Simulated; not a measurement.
Consider the redistribution: `F[SiH](Cl)N[SiH3]` + `C[NH][In]([CH3])[F]` → `F[SiH](F)N[SiH3]` + `C[NH][In]([CH3])[Cl]`.

Calculated with an electronic-structure code (gas phase, PBE0-D4/def2-TZVP geometries, no zero-point term in ΔE). CCSD(T)/CBS is the MP2 limit (def2-TZVPP, def2-QZVPP) plus CCSD(T) − MP2 in def2-TZVPP, frozen cores. Functionals use def2-TZVPP. B3LYP here is the variant with VWN-RPA as its local correlation; programs differ in this. Elements past krypton have def2 core potentials. For In outer-core shells are correlated without core-valence functions, which leaves a few kJ/mol of doubt a bond. One conformer a species, not always the lowest.

`F[SiH](Cl)N[SiH3]`:

Z-matrix (Å, degrees):
```
Si
Cl 1 2.041
N 1 1.695 2 109.2
F 1 1.591 2 105.7 3 -121.5
H 1 1.470 2 111.1 3 122.6
Si 3 1.736 1 127.7 2 151.6
H 3 1.011 1 115.7 2 -32.4
H 6 1.486 3 111.6 1 114.7
H 6 1.486 3 110.8 1 -124.6
H 6 1.483 3 106.5 1 -4.9
```

`C[NH][In]([CH3])[F]`:

Cartesian coordinates in Å:
```
C -1.285 1.475 -0.953
N -1.375 0.419 0.025
In 0.042 -0.800 0.711
C 2.114 -1.141 0.406
F -0.860 -1.958 2.023
H -1.548 2.457 -0.538
H -0.264 1.558 -1.334
H -1.934 1.300 -1.821
H -2.298 0.297 0.410
H 2.434 -1.936 1.078
H 2.679 -0.233 0.617
H 2.296 -1.439 -0.626
```

`F[SiH](F)N[SiH3]`:

Z-matrix (Å, degrees):
```
Si
F 1 1.587
N 1 1.693 2 110.1
F 1 1.588 2 104.4 3 120.5
H 1 1.469 2 110.4 3 -122.7
Si 3 1.735 1 128.6 2 -134.9
H 3 1.012 1 115.8 2 47.7
H 6 1.486 3 110.9 1 122.8
H 6 1.483 3 106.8 1 3.0
H 6 1.486 3 111.3 1 -116.8
```

`C[NH][In]([CH3])[Cl]`:

```xyz
12

C     1.782    1.108    0.353
N     0.925    0.199    1.074
In   -0.737   -0.709    0.452
C    -1.782   -0.671   -1.399
Cl   -1.558   -2.024    2.219
H     2.809    0.731    0.257
H     1.407    1.262   -0.662
H     1.837    2.099    0.824
H     1.227    0.020    2.019
H    -1.872   -1.690   -1.775
H    -1.257   -0.057   -2.128
H    -2.781   -0.269   -1.233
```

Question: Is it downhill or uphill in electronic energy at CCSD(T)/CBS, and by how much? (An estimate is asked.)

Answer: the program gave: Downhill: ΔE = -107.7 kJ/mol.

Question: What do these levels give: B3LYP-D4, B2PLYP, PBE, r2SCAN, HF/def2-QZVPP, MP2/def2-QZVPP? (An estimate is asked.)

Answer: The calculation gave: B3LYP-D4 -104.7, B2PLYP -107.9, PBE -94.3, r2SCAN -104.3, HF/def2-QZVPP -128.1, MP2/def2-QZVPP -109.0 kJ/mol.

Largest T1 diagnostic among the species: 0.014.

In def2-TZVPP, CCSD(T) changes the Hartree–Fock value by +16.0 kJ/mol (the triples alone add +2.8 kJ/mol) and MP2 changes it by +16.6 kJ/mol. From PBE to PBE0 (25 % exact exchange), in def2-TZVPP and without D4, ΔE moves by −10.0 kJ/mol.

Wall times of runs on species here (10 to 12 atoms): B3LYP-D4/def2-TZVPP single point (4 runs), 4.1 to 11 s each on 2 to 4 threads, plus one NVIDIA H100 GPU for one of the runs; MP2/def2-QZVPP single point (4 runs), 15 to 20 s each on 2 to 4 threads, plus one NVIDIA H100 GPU for 2 of the runs; PBE0-D4/def2-TZVP relaxation (4 runs), 32 s to 3.5 min each on 2 to 4 threads, plus one NVIDIA H100 GPU for 2 of the runs; PBE0-D4/def2-TZVP vibrational analysis (2 runs), 2.1 to 2.6 min each on 2 to 4 threads, plus one NVIDIA H100 GPU for one of the runs. They ran on various AMD EPYC and Arm Neoverse processors (where recorded). Some hosts and some GPUs were shared with other jobs. The program was a development build.
